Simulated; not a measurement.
B III, configuration [He] 3d1 (not the ground configuration). Method: Dirac Kohn-Sham, exchange-only B88, spin-unpolarised, spherical densities, finite nucleus; open shells fill j = l - 1/2 first; Fermi nuclear charge, rms radius 2.406 fm; computed with a radial shooting solver on a logarithmic mesh with Libxc functionals.

Unscreened Slater integrals over Kohn-Sham orbitals (cm^-1). Large and small components are both included. Empty in this configuration: 3d5/2.

F0(3d3/2,3d3/2): 55581
F2(3d3/2,3d3/2): 29447
F0(3d3/2,1s1/2): 71624
G2(3d3/2,1s1/2): 145.50
F0(3d3/2,3d5/2): 55580
F2(3d3/2,3d5/2): 29447
G2(3d3/2,3d5/2): 29446
G4(3d3/2,3d5/2): 19233
F0(1s1/2,1s1/2): 634940
F0(1s1/2,3d5/2): 71620
G2(1s1/2,3d5/2): 145.55
F0(3d5/2,3d5/2): 55579
F2(3d5/2,3d5/2): 29447
F4(3d5/2,3d5/2): 19233

Cost: the calculation behind this took 0.06 s on one thread (processor not recorded).
